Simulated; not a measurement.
Species: Am51+. Configuration: [Kr] 4d8.

All-electron calculation, scalar-relativistic Kohn-Sham, r2SCAN, spin-polarised, spherical densities, finite nucleus; open shells are filled with parallel spins first (spin-orbit coupling, left out, can overturn this in heavy ions); meta-GGA in the generalised Kohn-Sham scheme; Fermi nuclear charge, rms radius 5.9048 fm. Program: a radial shooting solver on a logarithmic mesh with Libxc functionals.

Energy parts (Ry):
part                        energy
total                  -57069.6816
kinetic                 68633.9033
electron-nucleus      -136731.0414
Hartree                 11816.4298
exchange-correlation     -788.9733

Orbitals (lengths in bohr, moments of r in powers of bohr; r(90%) holds 90 % of the orbital's charge):
| orbital | occ. | eigenvalue (Ry) | <r^2> | r(90%) |
|---|---|---|---|---|
| 1s up | 1 | -9414.699 | 0.0002390 | 0.0242 |
| 1s down | 1 | -9414.699 | 0.0002390 | 0.0242 |
| 2s up | 1 | -1937.388 | 0.003551 | 0.0854 |
| 2s down | 1 | -1937.063 | 0.003551 | 0.0854 |
| 2p up | 3 | -1625.222 | 0.003230 | 0.0840 |
| 2p down | 3 | -1624.945 | 0.003230 | 0.0840 |
| 3s up | 1 | -631.3660 | 0.02236 | 0.205 |
| 3s down | 1 | -631.2953 | 0.02236 | 0.205 |
| 3p up | 3 | -544.5517 | 0.02412 | 0.215 |
| 3p down | 3 | -544.4574 | 0.02410 | 0.215 |
| 3d up | 5 | -474.1063 | 0.02002 | 0.202 |
| 3d down | 5 | -473.8790 | 0.02002 | 0.202 |
| 4s up | 1 | -281.7518 | 0.09139 | 0.404 |
| 4s down | 1 | -281.0920 | 0.09146 | 0.404 |
| 4p up | 3 | -250.5799 | 0.1024 | 0.430 |
| 4p down | 3 | -249.9386 | 0.1026 | 0.430 |
| 4d up | 5 | -222.4931 | 0.1032 | 0.437 |
| 4d down | 3 | -221.8388 | 0.1034 | 0.438 |

The highest occupied level is 4d down at -3018.3 eV. The spin density at the nucleus is -33.4 e/bohr^3 (1s -5.0, 2s -124.2, 3s 57.2, 4s 38.6). The density falls to 0.001 e/bohr^3 at r = 0.85 bohr.

Time and hardware: the calculation behind this took 0.17 s on one thread (processor not recorded).
